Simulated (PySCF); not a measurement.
[Tl(CN)2]+ at several levels of theory

Computed with PySCF 2.14.0 (density fitting, no spin-orbit coupling) at the geometry relaxed with PBE0:

```xyz
5
[Tl(CN)2]+ (singlet)
Tl    0.0000    0.0000    0.6812
C     2.0262    0.0000    0.6826
N     3.1865    0.0000    0.6870
C    -2.0262    0.0000    0.6826
N    -3.1865    0.0000    0.6870
```

```tsv
level	basis	state	HOMO (eV)	gap (eV)	charge on Tl1 (e)	dipole about the centre of mass (D)	largest force component (eV/Å)
PBE0	Tl def2-SVP with ECP60, C def2-SVP, N def2-SVP	singlet	-15.91	7.01	0.79	0.01	0.00
M06-L	the same	singlet	-14.47	5.19	0.95	0.01	0.78
BLYP	the same	singlet	-14.01	4.47	0.66	0.01	1.84
```

Charges are Mulliken's, which hang on the basis. The relaxation used the grid (50, 194), these runs (75, 302) or, all-electron (x2c bases, spin-free X2C Hamiltonian), (99, 590).

Task: What does PBE0 with Tl def2-TZVP with ECP60, C def2-TZVP, N def2-TZVP give here?

Result: state singlet, HOMO (eV) -15.83, gap (eV) 6.94, charge on Tl1 (e) 1.74, dipole about the centre of mass (D) 0.01, largest force component (eV/Å) 0.91. Time: 6.8 s on 2 threads of Arm Neoverse V2, on a shared host, from free ions and atoms.

In the first row's basis the gap widens with exact exchange: 4.5 to 5.2 eV for BLYP, M06-L (none); 7.0 eV for PBE0 (a fixed share).
